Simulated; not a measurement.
Program: an electronic-structure code. Geometries: PBE0-D4/def2-TZVP. ΔE: electronic, gas phase. CBS: MP2 limit from def2 TZ/QZ plus the TZ coupled-cluster correction, frozen cores. This one scheme is used for every species. Functionals use def2-TZVPP. B3LYP here is the variant with VWN-RPA as its local correlation; programs differ in this. HSE06 is defined as in plane-wave codes.

Reaction (substitution at a C–O bond): `CC(=O)O[SiH3]` + `BO` → `BOC(C)=O` + `O[SiH3]`

```tsv
level	ΔE (kJ/mol)	difference from CCSD(T)/CBS
LDA (SPW92)	37.2	7.0
PBE-D4	35.2	5.0
revPBE-D4	35.3	5.1
BLYP-D4	33.0	2.8
r2SCAN-D4	32.9	2.7
PBE0-D4	33.3	3.1
B3LYP-D4	31.6	1.4
HSE06-D4	33.3	3.1
BHLYP-D4	30.1	-0.1
CAM-B3LYP-D4	31.0	0.8
ωB97X-V	31.6	1.4
ωB97M-V	32.5	2.3
PBE-QIDH	31.8	1.6
PBE	33.4	3.2
revPBE	31.8	1.6
r2SCAN	32.4	2.2
PBE0	31.7	1.5
B3LYP	28.8	-1.4
r2SCANh	31.9	1.7
r2SCAN0	31.2	1.0
HSE06	31.8	1.6
BHLYP	27.5	-2.7
CAM-B3LYP	29.3	-0.9
LC-ωPBE	31.6	1.4
RPA@PBE/def2-TZVPP	31.9	1.7
HF/def2-SVP	35.2	5.0
MP2/def2-SVP	43.9	13.7
CCSD/def2-SVP	42.3	12.1
CCSD(T)/def2-SVP	43.7	13.5
HF/def2-TZVPP	23.9	-6.3
MP2/def2-TZVPP	31.8	1.6
SCS-MP2/def2-TZVPP	30.1	-0.1
CCSD/def2-TZVPP	29.9	-0.3
CCSD(T)/def2-TZVPP	31.4	1.2
HF/def2-QZVPP	23.4	-6.8
MP2/def2-QZVPP	31.0	0.8
SCS-MP2/def2-QZVPP	29.2	-1.0
HF/CBS(def2)	23.4	-6.8
MP2/CBS(def2)	30.7	0.5
CCSD/CBS(def2)	28.8	-1.4
CCSD(T)/CBS	30.2	0
```

Largest T1 diagnostic among the species: 0.015.

Leaving LDA and LC-ωPBE aside and taking each functional with its dispersion term where it has one, the values, not all of them listed here, spread over 5.2 kJ/mol, from B2PLYP to revPBE-D4. LDA lies +3.8 kJ/mol from PBE without D4. At CCSD(T), def2-SVP lies +13.5 kJ/mol from the extrapolated value and def2-TZVPP +1.2 kJ/mol. In def2-TZVPP, CCSD(T) changes the Hartree–Fock value by +7.4 kJ/mol (the triples alone add +1.5 kJ/mol) and MP2 changes it by +7.9 kJ/mol.

CCSD(T)/CBS has its own doubt, a few kJ/mol and more with outer-core shells, so smaller differences from it don't rank the levels.

Wall-clock times of runs on species here (5 to 11 atoms): revPBE-D4/def2-TZVPP single point (4 runs), 0.55 to 1.9 s each; BHLYP-D4/def2-TZVPP single point (4 runs), 0.66 to 2.7 s each; HSE06-D4/def2-TZVPP single point (2 runs), 0.86 to 3.1 s each; wB97X-V/def2-TZVPP single point (4 runs), 2.3 to 7 s each; PBE0-D4/def2-TZVP relaxation (4 runs), 3.9 to 29 s each; PBE0-D4/def2-TZVP vibrational analysis (4 runs), 13 s to 2.3 min each. They ran on 2 to 4 threads of Arm Neoverse V1 (where recorded). Some hosts were shared, and the program was a development build.
